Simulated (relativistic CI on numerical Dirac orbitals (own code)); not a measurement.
# What each ingredient does to the levels of Lr XXX

Base calculation: Dirac-Coulomb-Breit CI, orbitals from a KLI potential per configuration, a model potential for QED, unscaled Slater integrals.

Configuration list (outside the closed core [Kr] 4d10 4f14): 5s²5p⁶5d⁶, 5s²5p⁶5d⁵5f, 5s²5p⁵5d⁷, 5s²5p⁴5d⁸, 5s²5p⁶5d⁵6s, 5s²5p⁶5d⁵5g, 5s5p⁶5d⁷, 5s²5p⁶5d⁵6p, 5s²5p⁶5d⁴5f6s, 5s²5p⁶5d⁴6s², 5p⁶5d⁸, 5s²5p⁶5d⁵6d, 5s²5p⁶5d⁵7s, 5s5p⁶5d⁶6s, 5s5p⁶5d⁵6s², 5p⁶5d⁷6s. Levels of other configurations are missing.

The lowest level and the first level of each name with at least 55 % of one term (blank where a level has no safe partner in the second run):

```csv
Level,Base (cm⁻¹),Shift (cm⁻¹)
5s²5p⁶5d⁶ ³F4,0,0
5s²5p⁶5d⁶ ³P0,54985,+5415
5s²5p⁶5d⁶ ⁵D3,160726,-1249
5s²5p⁶5d⁶ ³G5,186350,-1774
5s²5p⁶5d⁶ ³H6,189328,-3115
5s²5p⁶5d⁶ ³P1,229859,+4402
5s²5p⁶5d⁶ ³F3,236588,+3935
5s²5p⁶5d⁶ ⁵D2,335426,-1105
5s²5p⁶5d⁶ ⁵D0,341065,-259
5s²5p⁶5d⁶ ³H5,364511,-2460
5s²5p⁶5d⁶ ¹I6,375528,-3441
5s²5p⁶5d⁶ ¹D2,461177,+7423
5s²5p⁶5d⁶ ¹S0,499004,+10577
5s²5p⁵5d⁷ ⁵G°6,1244227,
```

At this charge energies of transitions that change n are usually good to better than 1 %, and those within a shell (Δn = 0) to a few per cent. Terms inside the open d or f shell come out 10 to 20 % too wide with unscaled integrals.

(1) One thing was changed in a second run, which moved the levels as shown. Which?
A. Breit term removed
B. only the first configuration
C. QED terms removed
D. valence Slater integrals scaled by 0.9

## Answers

(1) B. Only the first configuration. With fewer configurations the levels that remain lose their mixing partners.

LS names give the leading component of a level, which can be under half, so a name can repeat, a term be missing and a line seem to break the LS rules.

Time and hardware: of two timed runs behind this, the shorter needed 0.15 s of wall time and the longer 3.4 s, on one thread (processor not recorded).
